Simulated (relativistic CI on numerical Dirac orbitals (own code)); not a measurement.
Radial Dirac CI calculation of Mt LXXIII: levels, rates and radial parameters.

Command:

```sh
python run_levels.py task.json out
```

Input:

```
atom Mt  Z=109  charge=72  electrons=37
nucleus A=277  rms_radius_fm=6.0196
hamiltonian dirac-coulomb  breit=on  qed=on  c_scale=1
orbitals kli  potential=per-configuration
slater_scale 1
correlation none
mixing on
configurations
  [Kr] 4d
  [Kr] 4f
  [Ar] 3d10 4s2 4p5 4d2
  [Ar] 3d10 4s2 4p4 4d3
  [Ar] 3d10 4s2 4p5 4d 4f
  [Ar] 3d10 4s 4p6 4d2
  [Ar] 3d10 4s2 4p4 4d 4f2
  [Ar] 3d10 4s 4p6 4d 4f
  [Ar] 3d10 4s2 4p5 4f2
  [Ar] 3d10 4p6 4d3
  [Ar] 3d10 4s2 4p4 4d2 4f
  [Kr] 5s
  [Ar] 3d10 4s 4p5 4d3
  [Ar] 3d10 4p6 4d 4f2
  [Ar] 3d10 4s 4p6 4f2
  [Kr] 5p
  [Ar] 3d10 4s 4p5 4d2 4f
  [Ar] 3d10 4s2 4p5 4f 5s
  [Ar] 3d10 4s2 4p4 4d2 5s
  [Ar] 3d10 4s2 4p5 4d 5s
  [Kr] 5d
  [Ar] 3d10 4s2 4p5 4f 5p
  [Ar] 3d10 4s 4p5 4d 4f2
  [Kr] 5f
  [Ar] 3d10 4s2 4p4 4d2 5p
  [Ar] 3d10 4s2 4p4 4d 4f 5s
  [Kr] 5g
  [Ar] 3d10 4p6 4d2 4f
  [Ar] 3d10 4s2 4p5 4d 5p
  [Ar] 3d10 4s 4p6 4f 5s
  [Ar] 3d10 4s 4p5 4d2 5s
  [Ar] 3d10 4s2 4p4 4d 4f 5p
  [Ar] 3d10 4s2 4p5 5s2
  [Ar] 3d10 4s 4p6 4f 5p
  [Ar] 3d10 4s2 4p5 4d 5d
  [Kr] 6s
  [Ar] 3d10 4s 4p6 4d 5s
  [Ar] 3d10 4s 4p5 4d2 5p
  [Ar] 3d10 4s2 4p5 5s 5p
  [Ar] 3d10 4s 4p5 4d 4f 5s
end
```

Hardware: one thread of Neoverse-V1, on a shared host. Rates were computed among at most 60 levels.

(1) How large is the problem, and how long does it take?

## Answers

(1) 10198 determinants at the lowest M give 10198 levels; 280 SCF iterations in all; about 15 s of CPU and 0.47 GiB at the peak.
